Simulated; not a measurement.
A nudged elastic band was laid between two geometries of AlClH4OSi (8 atoms, charge 0, multiplicity 1).

Theory: RKS B3LYP-D4/6-31G* in the program.

```json
{
 "movable images": "9",
 "climbing image": "yes",
 "spring": "5.0 eV/Å²",
 "optimiser": "quadratic models (default)",
 "start path": "through a guess of the saddle point",
 "force threshold": "0.03 eV/Å",
 "iteration limit": "41",
 "end points": "relaxed"
}
```

Initial state:

```xyz
8
Properties=species:S:1:pos:R:3
Al 0.561 0.077 -0.273
O 0.430 -0.216 1.387
Si -0.324 -0.508 2.827
H -1.421 -1.499 2.657
H 0.662 -1.049 3.798
H -0.896 0.751 3.376
H 1.959 0.228 -0.961
Cl -1.206 0.237 -1.416
```

Final state:

```xyz
8
Properties=species:S:1:pos:R:3
Al 0.335 0.267 -1.080
O 0.815 -0.231 0.991
Si -0.177 -0.448 2.388
H -1.101 -1.579 2.179
H 0.798 -0.779 3.462
H -0.875 0.811 2.711
H 1.764 -0.363 1.144
Cl -1.795 0.341 -0.400
```

(1) Which bonds break or form, and what moves?

(2) Give the energies along the band, and the barrier.

(3) What is the geometry of the highest image?

Answers

(1) Bonds broken: Al1–H7. Bonds formed: O2–H7.

(2) The forces met the threshold. The highest image is number 6 of 0 to 10, 3.00 eV above the first end and 1.33 eV above the last; the last end lies 1.68 eV above the first. Neighbouring images differ by up to 1.5 eV, so the band resolves the path poorly. A vibrational analysis at the climbing image gives one clearly imaginary mode, 1478i cm⁻¹: a first-order saddle point. The orbitals stay closed-shell, which can raise the energy where a bond breaks towards radicals; this wasn't checked here.

```json
{"image": "0", "path coordinate (Å)": "0.00", "energy (eV)": "0.00", "Al1–H7 (Å)": "1.57", "O2–H7 (Å)": "2.84"}
{"image": "1", "path coordinate (Å)": "0.61", "energy (eV)": "0.00", "Al1–H7 (Å)": "1.57", "O2–H7 (Å)": "2.84"}
{"image": "2", "path coordinate (Å)": "1.23", "energy (eV)": "0.00", "Al1–H7 (Å)": "1.57", "O2–H7 (Å)": "2.84"}
{"image": "3", "path coordinate (Å)": "1.84", "energy (eV)": "0.01", "Al1–H7 (Å)": "1.57", "O2–H7 (Å)": "2.84"}
{"image": "4", "path coordinate (Å)": "2.45", "energy (eV)": "0.29", "Al1–H7 (Å)": "1.56", "O2–H7 (Å)": "2.53"}
{"image": "5", "path coordinate (Å)": "3.06", "energy (eV)": "1.51", "Al1–H7 (Å)": "1.58", "O2–H7 (Å)": "1.99"}
{"image": "6", "path coordinate (Å)": "3.68", "energy (eV)": "3.00", "Al1–H7 (Å)": "1.74", "O2–H7 (Å)": "1.34"}
{"image": "7", "path coordinate (Å)": "4.36", "energy (eV)": "1.91", "Al1–H7 (Å)": "2.36", "O2–H7 (Å)": "0.98"}
{"image": "8", "path coordinate (Å)": "5.03", "energy (eV)": "1.76", "Al1–H7 (Å)": "2.65", "O2–H7 (Å)": "0.97"}
{"image": "9", "path coordinate (Å)": "5.71", "energy (eV)": "1.71", "Al1–H7 (Å)": "2.70", "O2–H7 (Å)": "0.97"}
{"image": "10", "path coordinate (Å)": "6.39", "energy (eV)": "1.68", "Al1–H7 (Å)": "2.72", "O2–H7 (Å)": "0.97"}
```

(3) 
```xyz
8
Properties=species:S:1:pos:R:3
Al 0.389 0.140 -0.727
O 0.364 -0.216 1.085
Si -0.153 -0.526 2.672
H -0.682 -1.909 2.771
H 1.011 -0.376 3.580
H -1.212 0.448 3.032
H 1.424 -0.681 0.400
Cl -1.377 1.138 -1.418
```

The run took 15 min on 1 thread of Arm Neoverse V1, with other jobs on the host, peak memory 0.16 GiB.
